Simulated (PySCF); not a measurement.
**Computed NMR parameters against published values**

Molfile (atoms numbered from 1):
```
C5H8O2
     RDKit          3D

 15 15  0  0  0  0  0  0  0  0999 V2000
    2.7157    0.4667    0.0546 C   0  0  0  0  0  0  0  0  0  0  0  0
    1.5543   -0.3064    0.3336 O   0  0  0  0  0  0  0  0  0  0  0  0
    0.4001    0.2275   -0.0905 C   0  0  0  0  0  0  0  0  0  0  0  0
    0.3291    1.2831   -0.6665 O   0  0  0  0  0  0  0  0  0  0  0  0
   -0.7469   -0.6401    0.2407 C   0  0  0  0  0  0  0  0  0  0  0  0
   -1.9137   -0.6263   -0.7134 C   0  0  0  0  0  0  0  0  0  0  0  0
   -2.0411    0.0448    0.6012 C   0  0  0  0  0  0  0  0  0  0  0  0
    2.6438    1.4514    0.5183 H   0  0  0  0  0  0  0  0  0  0  0  0
    3.5519   -0.0903    0.4714 H   0  0  0  0  0  0  0  0  0  0  0  0
    2.8425    0.5956   -1.0213 H   0  0  0  0  0  0  0  0  0  0  0  0
   -0.5029   -1.5680    0.7394 H   0  0  0  0  0  0  0  0  0  0  0  0
   -2.4232   -1.5676   -0.8726 H   0  0  0  0  0  0  0  0  0  0  0  0
   -1.8019    0.0043   -1.5857 H   0  0  0  0  0  0  0  0  0  0  0  0
   -2.6394   -0.4231    1.3721 H   0  0  0  0  0  0  0  0  0  0  0  0
   -2.0171    1.1267    0.6142 H   0  0  0  0  0  0  0  0  0  0  0  0
  1  2  1  0
  2  3  1  0
  3  4  2  0
  3  5  1  0
  5  6  1  0
  6  7  1  0
  7  5  1  0
  1  8  1  0
  1  9  1  0
  1 10  1  0
  5 11  1  0
  6 12  1  0
  6 13  1  0
  7 14  1  0
  7 15  1  0
M  END
```

The experiment to reproduce: δ $^{13}$C C5 12.2; C6/C7 7.7; δ $^{1}$H H11 1.61 ppm (measured; solution, not stated per compound (mostly CDCl3 or CCl4); Pretsch, Buehlmann, Badertscher, Structure Determination of Organic Compounds, 4th ed. (2009)).

Calculated, not measured (PySCF 2.14): structure optimised with PBE0-D3(BJ)/def2-TZVP, GIAO B97-2/pcSseg-2 shieldings. Fast rotation and ring inversion assumed for equivalent nuclei, no solvent, single conformer, no relativistic terms.

(1) How close does the calculation come?

(2) How far are the unscaled $^{13}$C shifts from the references?

Answers

(1) 
Reference values: measured (solution, not stated per compound (mostly CDCl3 or CCl4); Pretsch, Buehlmann, Badertscher, Structure Determination of Organic Compounds, 4th ed. (2009)).
```json
{"atoms": "C5", "quantity": "δ $^{13}$C", "reference": "12.2", "computed": "14.8", "computed, scaled": "12.2"}
{"atoms": "C6/C7", "quantity": "δ $^{13}$C", "reference": "7.7", "computed": "11.6", "computed, scaled": "9.1"}
{"atoms": "H11", "quantity": "δ $^{1}$H", "reference": "1.61", "computed": "1.53", "computed, scaled": "1.58"}
```

Computed shifts are σ(ref) − σ with the named reference compound (TMS for H and C) calculated as an isolated molecule at the same level. The measured values may be among those fitted. Expected solution values come from regression of measured δ (H and C: mostly CDCl3, vs TMS) on computed σ: $^{13}$C: δ = 176.83 − 0.965σ (rms 2.0 ppm, 507 shifts, 2.1 ppm with the 1 outlier that the fit left out); $^{1}$H: δ = 29.81 − 0.938σ (rms 0.14 ppm, 293 shifts, 0.16 ppm with the 4 outliers that the fit left out). A few per cent of atoms miss by over 2 rms, more outside the fitted compound classes.

(2) Mean signed difference +3.25 ppm, mean absolute 3.25 ppm over 2 comparisons; the largest is +3.9 ppm at C6/C7 (three-membered-ring carbon).

3 of the 5 published NMR values on file for this molecule are compared.

Run time: the B97-2/pcSseg-2 NMR shielding run behind this (15 atoms in its input) took 63 s of wall time on one thread of Arm Neoverse V2, with a peak memory of 1.5 GiB. The host was shared with other jobs.
